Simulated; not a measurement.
The americium ion Am93+, configuration 1s1.75 2s0.25 (fractional occupations, a model configuration).

Calculated with a radial shooting solver on a logarithmic mesh with Libxc functionals: Dirac Kohn-Sham, PW91, spin-unpolarised, spherical densities, point nucleus.

Energy parts (eV):
part                      energy
total                 -257391.85
kinetic                357784.80
electron-nucleus      -616800.40
Hartree                  3435.95
exchange-correlation    -1812.21

Orbitals (lengths in bohr, moments of r in powers of bohr):
[
 {"orbital": "1s1/2", "occ.": "1.75", "eigenvalue (eV)": "-140255.1", "<r^4>": "1.591e-07"},
 {"orbital": "2s1/2", "occ.": "0.25", "eigenvalue (eV)": "-35955.46", "<r^4>": "0.00001801"},
 {"orbital": "2p1/2", "occ.": "0", "eigenvalue (eV)": "-35734.33", "<r^4>": "9.676e-06"},
 {"orbital": "2p3/2", "occ.": "0", "eigenvalue (eV)": "-30633.38", "<r^4>": "0.00001868"},
 {"orbital": "3s1/2", "occ.": "0", "eigenvalue (eV)": "-15293.34", "<r^4>": "0.0004429"},
 {"orbital": "3d3/2", "occ.": "0", "eigenvalue (eV)": "-13694.15", "<r^4>": "0.0002702"},
 {"orbital": "3d5/2", "occ.": "0", "eigenvalue (eV)": "-13321.63", "<r^4>": "0.0003092"}
]

The highest occupied level is 2s1/2 at -35955 eV. Summed over all electrons, <r^2> = 0.001209 bohr^2, which gives a Langevin (diamagnetic) susceptibility term of -0.000958 x 10^-6 cm^3/mol. The density falls to 0.001 e/bohr^3 at r = 0.19 bohr.

Run time: the run behind this took 0.03 s (wall time) on one thread (processor not recorded).
